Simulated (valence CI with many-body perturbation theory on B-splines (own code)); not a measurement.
Values are calculated unless marked as measured or tabulated.
**Hyperfine factors and g values of Ac¹⁶⁺**

Method: valence CI with perturbative core correlation (CI+MBPT): five valence electrons over a frozen Dirac-Fock core [Xe] 4f14, a basis of 7 s, 7 p, 8 d, 6 f, 4 g, 1 h functions for each j, with the one-electron correlation potential Σ1, the two-electron term Σ2, the three-electron term Σ3, Breit, model QED; selected CI, second order for the rest (own B-spline code, finite nucleus).

No measured levels were compared; by estimate terms of the open shell hold to 2 to 4 % of their energy, and close levels can change places. Among the levels kept, up to 290 cm⁻¹ of a level comes from second order outside the variational space, and about a tenth of that is noise between levels of different J, which matters for small intervals. The list stops below the first excitations out of the core. Only levels of the ground parity were solved; by the run's estimate the other parity begins above the list, which can be wrong where configurations are misplaced.

A/g_I is the dipole constant over the nuclear g factor μ/I (μ in nuclear magnetons, uniformly magnetised nucleus), B/Q the quadrupole constant per barn. Both hold the static response of the core; the bare values leave it out. Large factors of s and p1/2 electrons are usually good to 5 to 10 %; those of open d and f shells near neutrality can be off by tens of per cent, and small factors of p3/2, d and f electrons come from cancelling terms and can be off by a factor of two or in sign, in half-filled shells by more. B is blank for J = 1/2, where it vanishes, and for nearly pure S terms. Energies count from the lowest level.

Levels are named by their leading jj configuration (3d3/2^4 stands for four electrons in 3d with j = 3/2), which in mixed levels can hold well under half, so a name can repeat and another be missing. Letters in brackets count levels of one name in rising energy.

```
                      Level  E (cm⁻¹)      g  A/g_I (MHz)  A/g_I bare  B/Q (MHz/b)  B/Q bare
      (5d3/2^4 5d5/2) J=5/2       0.0  1.441          353        2490         5070      4370
(5d3/2^3 5d5/2^2) J=5/2 [a]     41039  1.313          563        1830         3040      2640
(5d3/2^3 5d5/2^2) J=7/2 [a]     60334  1.161         2880        3610         7760      6960
(5d3/2^3 5d5/2^2) J=3/2 [a]     62249  1.215         3300        4500         6000      5380
   (5d3/2^3 5d5/2^2) J=11/2     64683  1.129         3940        4680         -747      -869
    (5d3/2^3 5d5/2^2) J=9/2     70041  1.150         3390        4160         7100      6330
(5d3/2^3 5d5/2^2) J=5/2 [b]     73230  1.140         3560        4300          474       495
    (5d3/2^3 5d5/2^2) J=1/2     76505  1.800        -5420       -2130                       
(5d3/2^3 5d5/2^2) J=7/2 [b]     82191  1.094         4490        5100        -7730     -6930
(5d3/2^2 5d5/2^3) J=5/2 [a]    101810  1.255          867        1800          355       295
(5d3/2^3 5d5/2^2) J=3/2 [b]    102040  0.783         8820        8220        -6870     -6170
(5d3/2^2 5d5/2^3) J=7/2 [a]    112320  1.220         2160        3140         -842      -762
   (5d3/2^2 5d5/2^3) J=11/2    115440  1.082         4190        4650          195       179
(5d3/2^2 5d5/2^3) J=9/2 [a]    117980  1.149         3270        3980        -1200     -1090
(5d3/2^2 5d5/2^3) J=1/2 [a]    120830  0.586        13100       12000                       
   (5d3/2^2 5d5/2^3) J=13/2    124910  1.076         4490        4970        -12.9     -4.40
(5d3/2^2 5d5/2^3) J=3/2 [a]    125020  1.196         2940        3910          196       141
(5d3/2^2 5d5/2^3) J=5/2 [b]    127000  1.015         5250        5480        -1380     -1180
(5d3/2^2 5d5/2^3) J=9/2 [b]    137140  1.111         3890        4480          456       422
(5d3/2^2 5d5/2^3) J=7/2 [b]    139440  0.992         5880        6080         -333      -263
(5d3/2^2 5d5/2^3) J=5/2 [c]    141190  1.045         4830        5170         1260      1080
(5d3/2^2 5d5/2^3) J=3/2 [b]    144750  0.841         7970        7580          702       667
(5d3/2^2 5d5/2^3) J=1/2 [b]    151040  1.820        -5950       -2600                       
(5d3/2^2 5d5/2^3) J=7/2 [c]    152150  1.051         5060        5490          543       468
(5d3/2^2 5d5/2^3) J=9/2 [c]    164160  1.106         3970        4550         3810      3530
  (5d3/2 5d5/2^4) J=5/2 [a]    172120  1.258         1210        2250        -3320     -2940
  (5d3/2 5d5/2^4) J=7/2 [a]    185750  1.194         2560        3440        -9310     -8370
(5d3/2^2 5d5/2^3) J=3/2 [c]    185870  1.156         3020        3730        -3160     -2860
(5d3/2^2 5d5/2^3) J=5/2 [d]    189270  1.137         2980        3570         3200      2980
     (5d3/2 5d5/2^4) J=11/2    190640  1.072         4400        4830          555       710
  (5d3/2 5d5/2^4) J=3/2 [a]    191180  0.990         5140        5160        -6250     -5610
      (5d3/2 5d5/2^4) J=9/2    200810  1.115         3710        4280       -10200     -9140
  (5d3/2 5d5/2^4) J=5/2 [b]    207340  1.114         3720        4290          759       681
  (5d3/2 5d5/2^4) J=7/2 [b]    211260  0.994         5440        5550         9920      8920
      (5d3/2 5d5/2^4) J=1/2    224380  1.126         -644        -986                       
  (5d3/2 5d5/2^4) J=3/2 [b]    247700  0.877         8200        8090         9410      8500
            (5d5/2^5) J=5/2    261250  1.155         2750        3400        -9520     -8500
```

**Question.** Take the isotope of mass number 227, with I = 3/2, μ = 1.1 μN and Q = 1.74 b. What is the hyperfine structure of (5d3/2^3 5d5/2^2) J=3/2 [a]?

**Answer.** From the table A = 2420 MHz, B = 10400 MHz. Shifts from the centre of gravity in MHz: F = 0: 3920, F = 1: -4060, F = 2: -9620, F = 3: 8040.

Run time: the run behind this took 9.2 min on one thread of Arm Neoverse V1. The host was shared, so the time is rough.
